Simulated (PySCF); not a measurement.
Correlation energy of Ca (calcium, neutral)

[Ar] 4p2, high-spin 3P determinant (an excited configuration). Computed with PySCF 2.14 in x2c-QZVPPall, with scalar relativity by spin-free X2C-1e. Frozen: [Ne]; 10 electrons correlated.

| level | correlation energy (mhartree) |
| --- | --- |
| CCSD | -239.02 |
| (T) | -8.56 |
| CCSD(T) | -247.58 |

Diagnostics: T1 = 0.017, D1 = 0.0542, largest double amplitude 0.255.

A double-excitation amplitude exceeds 0.15, a sign of near-degeneracy.

Cost of the coupled-cluster step: about 15 core-seconds, for 10 correlated electrons.

This basis was not built for core-valence correlation, so the inner-shell part is incomplete.
